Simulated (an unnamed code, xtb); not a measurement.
Pulling on the Si2–F1 bond in FH3Si (SMILES F[SiH3]) (multiplicity 1 held, fragments rigid). Energies count from the point at 1.606 Å.
Geometry at that point (charge 0, multiplicity 1):
```tsv
atom	x (Å)	y (Å)	z (Å)
F	1.0903	-0.0171	-0.1702
Si	-0.4965	0.0078	0.0775
H	-0.9449	1.4151	0.0667
H	-0.7705	-0.6159	1.3881
H	-1.1468	-0.7543	-1.0080
```

R- and RO- levels are restricted; in cc, def2 and unpolarised 6-31G sets they are followed outwards from rest. U- levels take the lowest unrestricted solution at each point, which mixes spins at long bonds. Active spaces are followed from a long bond inwards. Levels need not reach the same state.

Frozen-core correlation.

Programs: the unnamed code with Gaussian orbitals; xtb for the GFN methods. Each number belongs to the level named beside it. The GFN methods have no spin term and hold the electronic entropy of 300 K.

```tsv
level	energy at R = 5.140 Å (kcal/mol)
GFN2-xTB	113.63
U-HF/cc-pV(D+d)Z	105.30
R-SCS-MP2/cc-pV(D+d)Z	164.74
U-SCS-MP2/cc-pV(D+d)Z	[?]
U-CCSD(T)/cc-pV(D+d)Z	135.04
R-CCSDT(Q)/cc-pV(D+d)Z	128.89
FIC-NEVPT4(SD) on CASSCF(6,4)/cc-pV(D+d)Z	135.77
FIC-MRCISD on CASSCF(6,4)/cc-pV(D+d)Z	133.53
FIC-MRCISD+Q on CASSCF(6,4)/cc-pV(D+d)Z	134.58
```

At this distance coupled cluster on a closed-shell reference breaks down: R-CCSDT(Q) (T1 = 0.24) falls below U-CCSD(T) and the multireference levels, which is a failure of the method and not the bond's true energy.

Task: Some entries are withheld; supply them.

Result: 
- U-SCS-MP2/cc-pV(D+d)Z, energy at R = 5.140 Å (kcal/mol): 139.69

Doubts at one or more of the structures used: a spin-contaminated determinant (U-HF/cc-pV(D+d)Z, U-SCS-MP2/cc-pV(D+d)Z, U-CCSD(T)/cc-pV(D+d)Z); a restricted determinant that unrestricted orbitals would lower (R-SCS-MP2/cc-pV(D+d)Z, R-CCSDT(Q)/cc-pV(D+d)Z); other coupled-cluster roots lie near (R-CCSDT(Q)/cc-pV(D+d)Z); T1 above 0.05 (R-CCSDT(Q)/cc-pV(D+d)Z); active orbitals that take no part (FIC-NEVPT4(SD) on CASSCF(6,4)/cc-pV(D+d)Z, FIC-MRCISD on CASSCF(6,4)/cc-pV(D+d)Z, FIC-MRCISD+Q on CASSCF(6,4)/cc-pV(D+d)Z).
